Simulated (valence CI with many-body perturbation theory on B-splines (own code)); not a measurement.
**E1 transitions of Hs³⁺**

Level of theory: valence CI with perturbative core correlation (CI+MBPT): five valence electrons over a frozen Dirac-Fock core [Rn] 5f14, a basis of 7 s, 7 p, 8 d, 6 f, 4 g, 1 h functions for each j, with the one-electron correlation potential Σ1 (screened to all orders), the two-electron term Σ2, the three-electron term Σ3, Breit, model QED; selected single and double excitations, second order for the rest, scaled by the run's own slope (own B-spline code, finite nucleus).

No measured levels were compared; by estimate terms of the open shell hold to 2 to 4 % of their energy, and close levels can change places; different configurations can be misplaced against each other by 1,000 to 8,000 cm⁻¹. Among the levels kept, up to 2500 cm⁻¹ of a level comes from second order outside the variational space, and about a tenth of that is noise between levels of different J, which matters for small intervals.

Lines 301 to 350 of 581 in falling wavelength, among levels below 125075 cm⁻¹, chosen from the strongest by gf and those to the six lowest levels. Wavelengths and rates use the calculated energies, so an error of 2000 cm⁻¹ moves a line at 1176 Å by 2.4 % and its rate by three times that or more. Electric multipoles are in the length gauge, E1 and E2 with the static RPA response of the core. Weak lines are less certain than strong ones. Lines between different terms over intervals too small for the method are left out, as are lines whose strength nearly cancels. Where a level lies close to another of its J and parity, the split of strength between their lines is uncertain. The highest levels of a list are the least certain.

Levels are named by their leading jj configuration (3d3/2^4 stands for four electrons in 3d with j = 3/2), which in mixed levels can hold well under half, so a name can repeat and another be missing. Letters in brackets count levels of one name in rising energy.

```
λ vac (Å)                               Upper                            Lower   A (s⁻¹)  S (a.u.) with core polarisation  S without
     1176     (6d3/2 6d5/2^3 7p1/2) J=3/2 [a]          (6d3/2^2 6d5/2^3) J=1/2  2.64e+08                         8.45e-01   1.08e+00
     1176   (6d3/2^2 6d5/2^2 7p1/2) J=7/2 [c]         (6d3/2^3 6d5/2 7s) J=9/2  1.39e+08                         8.88e-01   1.15e+00
     1175      (6d3/2 6d5/2^2 7s 7p1/2) J=5/2   (6d3/2^2 6d5/2^2 7s) J=7/2 [a]  9.95e+07                         4.78e-01   6.49e-01
     1174        (6d3/2^3 6d5/2 7p3/2) J=11/2  (6d3/2^2 6d5/2^2 7s) J=11/2 [a]  4.27e+07                         4.09e-01   5.23e-01
     1174  (6d3/2^2 6d5/2 7s 7p1/2) J=7/2 [b]      (6d3/2^3 6d5/2^2) J=5/2 [a]  2.21e+07                         1.41e-01   1.84e-01
     1173   (6d3/2^2 6d5/2^2 7p1/2) J=5/2 [a]            (6d3/2^4 6d5/2) J=5/2  8.18e+07                         3.91e-01   5.04e-01
     1170            (6d3/2^3 7s 7p3/2) J=5/2      (6d3/2^3 6d5/2^2) J=3/2 [b]  5.96e+07                         2.83e-01   3.51e-01
     1170     (6d3/2 6d5/2^3 7p1/2) J=7/2 [c]      (6d3/2^3 6d5/2^2) J=7/2 [b]  6.50e+07                         4.11e-01   5.20e-01
     1169  (6d3/2^2 6d5/2 7s 7p1/2) J=3/2 [c]     (6d3/2^3 6d5/2 7s) J=5/2 [a]  3.75e+07                         1.18e-01   1.66e-01
     1169     (6d3/2 6d5/2^3 7p1/2) J=7/2 [a]   (6d3/2^2 6d5/2^2 7s) J=5/2 [a]  1.89e+08                         1.19e+00   1.58e+00
     1167  (6d3/2^2 6d5/2 7s 7p1/2) J=1/2 [a]     (6d3/2^3 6d5/2 7s) J=3/2 [a]  5.20e+08                         8.16e-01   1.06e+00
     1166     (6d3/2^3 6d5/2 7p3/2) J=5/2 [e]     (6d3/2^3 6d5/2 7s) J=5/2 [b]  1.76e+08                         8.29e-01   1.05e+00
     1166     (6d3/2^3 6d5/2 7p3/2) J=3/2 [b]     (6d3/2^3 6d5/2 7s) J=5/2 [b]  2.13e+08                         6.65e-01   8.08e-01
     1164  (6d3/2^2 6d5/2 7s 7p1/2) J=7/2 [c]     (6d3/2^3 6d5/2 7s) J=7/2 [b]  5.02e+07                         3.13e-01   4.18e-01
     1164     (6d3/2^3 6d5/2 7p3/2) J=5/2 [c]      (6d3/2^3 6d5/2^2) J=7/2 [b]  1.10e+08                         5.14e-01   6.96e-01
     1164  (6d3/2^2 6d5/2 7s 7p1/2) J=7/2 [b]     (6d3/2^3 6d5/2 7s) J=5/2 [a]  5.78e+07                         3.59e-01   4.92e-01
     1160     (6d3/2^3 6d5/2 7p3/2) J=5/2 [b]   (6d3/2^2 6d5/2^2 7s) J=5/2 [b]  6.66e+07                         3.08e-01   4.18e-01
     1159   (6d3/2^2 6d5/2^2 7p1/2) J=7/2 [f]      (6d3/2^3 6d5/2^2) J=7/2 [b]  1.00e+08                         6.15e-01   8.34e-01
     1158   (6d3/2^2 6d5/2^2 7p1/2) J=9/2 [c]      (6d3/2^3 6d5/2^2) J=7/2 [a]  3.56e+07                         2.73e-01   3.56e-01
     1158   (6d3/2^2 6d5/2^2 7p1/2) J=5/2 [e]      (6d3/2^3 6d5/2^2) J=5/2 [b]  2.98e+08                         1.37e+00   1.79e+00
     1157            (6d3/2^3 7s 7p1/2) J=1/2               (6d3/2^4 7s) J=1/2  1.40e+09                         2.14e+00   2.75e+00
     1157   (6d3/2^2 6d5/2^2 7p1/2) J=5/2 [d]      (6d3/2^3 6d5/2^2) J=5/2 [a]  2.95e+08                         1.35e+00   1.76e+00
     1157     (6d3/2 6d5/2^3 7p1/2) J=9/2 [b]      (6d3/2^2 6d5/2^3) J=7/2 [b]  1.13e+08                         8.61e-01   1.10e+00
     1155   (6d3/2^2 6d5/2^2 7p1/2) J=5/2 [f]      (6d3/2^2 6d5/2^3) J=5/2 [a]  9.30e+07                         4.25e-01   5.57e-01
     1155  (6d3/2 6d5/2^2 7s 7p1/2) J=9/2 [a]          (6d3/2^3 6d5/2^2) J=9/2  4.76e+07                         3.62e-01   4.92e-01
     1155     (6d3/2^3 6d5/2 7p3/2) J=3/2 [a]   (6d3/2^2 6d5/2^2 7s) J=1/2 [a]  8.88e+07                         2.70e-01   3.15e-01
     1152   (6d3/2^2 6d5/2^2 7p1/2) J=7/2 [e]      (6d3/2^3 6d5/2^2) J=7/2 [a]  2.31e+08                         1.39e+00   1.83e+00
     1152         (6d3/2^3 6d5/2 7p3/2) J=7/2      (6d3/2^2 6d5/2^3) J=7/2 [a]  6.84e+07                         4.12e-01   5.30e-01
     1149      (6d3/2 6d5/2^2 7s 7p1/2) J=7/2      (6d3/2^2 6d5/2^3) J=7/2 [b]  1.59e+08                         9.55e-01   1.28e+00
     1149         (6d3/2 6d5/2^3 7p1/2) J=5/2   (6d3/2^2 6d5/2^2 7s) J=5/2 [a]  1.56e+08                         6.99e-01   9.06e-01
     1148        (6d3/2^3 7s 7p1/2) J=3/2 [b]               (6d3/2^4 7s) J=1/2  5.29e+08                         1.58e+00   2.07e+00
     1147   (6d3/2^2 6d5/2^2 7p1/2) J=7/2 [e]      (6d3/2^3 6d5/2^2) J=5/2 [b]  9.64e+07                         5.75e-01   7.50e-01
     1147  (6d3/2 6d5/2^2 7s 7p1/2) J=9/2 [b]      (6d3/2^2 6d5/2^3) J=7/2 [a]  1.54e+08                         1.15e+00   1.46e+00
     1144            (6d3/2^3 7s 7p3/2) J=7/2      (6d3/2^2 6d5/2^3) J=7/2 [b]  4.81e+07                         2.85e-01   3.81e-01
     1144  (6d3/2^2 6d5/2 7s 7p1/2) J=5/2 [b]     (6d3/2^3 6d5/2 7s) J=5/2 [a]  5.03e+07                         2.23e-01   2.98e-01
     1143   (6d3/2^2 6d5/2^2 7p1/2) J=5/2 [b]            (6d3/2^4 6d5/2) J=5/2  1.28e+08                         5.64e-01   7.29e-01
     1143     (6d3/2^3 6d5/2 7p3/2) J=5/2 [d]      (6d3/2^3 6d5/2^2) J=7/2 [b]  6.07e+07                         2.68e-01   3.22e-01
     1142     (6d3/2 6d5/2^2 7s 7p1/2) J=11/2   (6d3/2^2 6d5/2^2 7s) J=9/2 [a]  1.23e+08                         1.09e+00   1.41e+00
     1141  (6d3/2 6d5/2^2 7s 7p1/2) J=9/2 [b]   (6d3/2^2 6d5/2^2 7s) J=9/2 [a]  3.08e+08                         2.26e+00   3.01e+00
     1140  (6d3/2^2 6d5/2 7s 7p1/2) J=7/2 [c]      (6d3/2^3 6d5/2^2) J=7/2 [a]  4.64e+07                         2.71e-01   3.57e-01
     1140  (6d3/2^2 6d5/2 7s 7p1/2) J=9/2 [c]         (6d3/2^3 6d5/2 7s) J=9/2  1.08e+09                         7.87e+00   1.02e+01
     1140     (6d3/2 6d5/2^3 7p1/2) J=9/2 [b]      (6d3/2^3 6d5/2^2) J=7/2 [b]  3.86e+07                         2.82e-01   3.57e-01
     1139               (6d3/2^4 7p3/2) J=3/2      (6d3/2^3 6d5/2^2) J=5/2 [a]  1.92e+08                         5.61e-01   6.88e-01
     1136     (6d3/2 6d5/2^3 7p1/2) J=7/2 [c]      (6d3/2^2 6d5/2^3) J=7/2 [a]  8.14e+07                         4.71e-01   6.13e-01
     1136  (6d3/2 6d5/2^2 7s 7p1/2) J=3/2 [a]   (6d3/2^2 6d5/2^2 7s) J=1/2 [a]  4.19e+08                         1.21e+00   1.57e+00
     1132     (6d3/2 6d5/2^3 7p1/2) J=7/2 [c]      (6d3/2^2 6d5/2^3) J=5/2 [a]  1.03e+08                         5.91e-01   7.68e-01
     1129               (6d3/2^4 7p3/2) J=3/2     (6d3/2^3 6d5/2 7s) J=5/2 [a]  4.03e+07                         1.15e-01   1.43e-01
     1128     (6d3/2^3 6d5/2 7p3/2) J=5/2 [e]      (6d3/2^3 6d5/2^2) J=7/2 [b]  7.64e+07                         3.25e-01   3.90e-01
     1127  (6d3/2^2 6d5/2 7s 7p1/2) J=1/2 [c]      (6d3/2^3 6d5/2^2) J=3/2 [b]  7.29e+08                         1.03e+00   1.32e+00
     1125   (6d3/2^2 6d5/2^2 7p1/2) J=7/2 [f]      (6d3/2^2 6d5/2^3) J=7/2 [a]  5.68e+07                         3.20e-01   4.28e-01
```

Cost: the run behind this needed 15 min of wall time on one thread of Intel Xeon at 2.3 GHz. The host was shared, so the time is rough.
